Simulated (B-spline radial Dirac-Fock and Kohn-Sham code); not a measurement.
## Core and valence levels of U⁵⁵⁺

System: the U⁵⁵⁺ ion in the configuration [Kr] 4d1; nuclear rms radius 5.8571 fm (A = 238).

Method: ΔSCF Dirac-Fock with Breit, self-energy and vacuum polarisation, finite nucleus, configuration average. Computed with an atomic code on a B-spline grid. Electron correlation is not included. Energies are counted from the vacuum level.

All terms are in eV, carry their sign (relaxation lowers the binding energy) and add up to the binding energy; ⟨r⟩ is the mean radius of the orbital in the initial state.

| subshell | −ε (Koopmans) | relaxation | Gaunt | retardation | QED | binding energy | ⟨r⟩ (bohr) |
| --- | --- | --- | --- | --- | --- | --- | --- |
| K | 119480.9 | -66.11 | -535.61 | 52.39 | -256.14 | 118675.4 | 0.014 |
| L1 | 24963.0 | -26.09 | -66.63 | 5.32 | -42.45 | 24833.2 | 0.056 |
| L2 | 24158.3 | -31.43 | -109.91 | 10.36 | -3.33 | 24024.0 | 0.046 |
| L3 | 20320.8 | -25.89 | -70.23 | 16.43 | -5.54 | 20235.5 | 0.056 |
| M1 | 8528.0 | -6.18 | -14.69 | 1.28 | -10.29 | 8498.2 | 0.145 |
| M2 | 8172.0 | -7.16 | -23.57 | 1.96 | -1.13 | 8142.1 | 0.136 |
| M3 | 7248.6 | -5.65 | -14.95 | 3.64 | -1.57 | 7230.1 | 0.153 |
| M4 | 6698.7 | -7.66 | -10.91 | 1.08 | 0.69 | 6681.9 | 0.132 |
| M5 | 6511.3 | -7.03 | -7.91 | 1.18 | 0.23 | 6497.8 | 0.137 |
| N1 | 4008.6 | -0.85 | -4.92 | 0.53 | -3.36 | 4000.0 | 0.292 |
| N2 | 3838.4 | -0.98 | -7.61 | 0.72 | -0.35 | 3830.2 | 0.288 |
| N3 | 3533.6 | -0.77 | -4.90 | 1.32 | -0.52 | 3528.8 | 0.313 |
| N4,5 | 3268.4 | -0.85 | -2.79 | 0.51 | 0.12 | 3265.4 | 0.306 |

For the deepest level, K (1s), the Breit terms make up -0.407 % of the binding energy, QED -0.216 % and orbital relaxation -0.056 %.

Spin-orbit splittings: 2p 3788.5 eV, 3p 912.0 eV, 3d 184.1 eV, 4p 301.4 eV.

Going to the tabulated ground configuration of the next ion removes an electron from N4,5 (4d), computed at 3265.4 eV. NIST lists 3301 ± 5 eV as the ionisation energy of this species (theoretical), +35.62 eV from the computed value. Where a p, d or f shell is open in either ion the computed value averages over both j values and all terms, while the table refers to the lowest levels; that difference holds spin-orbit splitting (largest in heavy or highly charged ions), term energies where several electrons share open shells, and correlation, and it can reach 10 % or more.
